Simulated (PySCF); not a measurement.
## Dipole response of Po⁻ (polonium, charge -1)

[Xe] 4f14 5d10 6s2 6p5, 2P determinant. Computed with PySCF 2.14 in aug-cc-pVQZ-PP with one added diffuse shell each of s, p, d, f, g type with ECP60MDF (8s8p6d4f3g, 117 functions), with a scalar-relativistic core potential. Coupled (time-dependent) response in atomic units; α is the mean over directions.

| method | mean α (bohr³) | α xx, yy, zz | C₆ (like pair) | S(−4) |
| --- | --- | --- | --- | --- |
| UHF | 109.4 | 85.94, 121.1, 121.1 | 1746 | 5256 |

S(−4) is the Cauchy moment in α(ω) = α(0) + S(−4) ω² + …

Spin-orbit coupling is absent.

α(iu) at UHF:

```tsv
u (hartree)	α(iu) (bohr³)
0	109.4
0.0500	98.60
0.100	79.91
0.200	51.84
0.300	35.74
0.500	19.90
0.750	11.65
1.00	7.802
1.50	4.398
2.00	2.917
3.00	1.601
5.00	0.7003
```

A single London oscillator, α(iu) = α/(1 + u²/ω²), gives C₆ = (3/4) ω α². Matching the computed C₆ needs ω = 4 × 1746 / (3 × 109.4²) = 0.195 hartree.

For an ion, C₆ is the dispersion term alone; charge-induced terms of lower order in 1/R come first.

The components differ because the open shell of this determinant is not spherical; for a pure term their mean is the scalar polarisability.

Energies and moments cover only the electrons outside the core potential. Spin-orbit coupling, absent here, splits the open shell strongly.
